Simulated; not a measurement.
Md4+, configuration [Hg] 5f11 6p5.5 7s0.5 (fractional occupations, a model configuration).

Calculated with a radial shooting solver on a logarithmic mesh with Libxc functionals: scalar-relativistic Kohn-Sham, PBE, spin-unpolarised, spherical densities, point nucleus.

Energy parts (hartree):
| part | energy |
|---|---|
| total | -35650.0049 |
| kinetic | 44090.4851 |
| electron-nucleus | -92079.6129 |
| Hartree | 12898.6788 |
| exchange-correlation | -559.5559 |

Orbitals (lengths in bohr, moments of r in powers of bohr):
| orbital | occ. | eigenvalue (hartree) | <r^2> | <r> |
|---|---|---|---|---|
| 1s | 2 | -5392.785 | 0.0001975 | 0.01176 |
| 2s | 2 | -1047.837 | 0.002916 | 0.04938 |
| 2p | 6 | -835.9435 | 0.002775 | 0.04751 |
| 3s | 2 | -273.5322 | 0.01875 | 0.1278 |
| 3p | 6 | -216.0297 | 0.02106 | 0.1346 |
| 3d | 10 | -173.7765 | 0.01770 | 0.1231 |
| 4s | 2 | -74.67977 | 0.08491 | 0.2743 |
| 4p | 6 | -56.00580 | 0.1023 | 0.3003 |
| 4d | 10 | -39.90276 | 0.1105 | 0.3102 |
| 4f | 14 | -23.72432 | 0.1040 | 0.2995 |
| 5s | 2 | -18.67306 | 0.3441 | 0.5549 |
| 5p | 6 | -12.66944 | 0.4469 | 0.6311 |
| 5d | 10 | -7.11548 | 0.5979 | 0.7260 |
| 6s | 2 | -4.06054 | 1.590 | 1.194 |
| 6p | 5.5 | -2.59436 | 2.430 | 1.474 |
| 5f | 11 | -2.02957 | 1.171 | 0.9921 |
| 7s | 0.5 | -1.31626 | 7.836 | 2.660 |

The highest occupied level is 7s at -35.817 eV. Summed over all electrons, <r^2> = 46.40 bohr^2, which gives a Langevin (diamagnetic) susceptibility term of -36.7 x 10^-6 cm^3/mol. The density falls to 0.001 e/bohr^3 at r = 3.50 bohr.

Cost: the run behind this needed 0.27 s of wall time on one thread (processor not recorded).
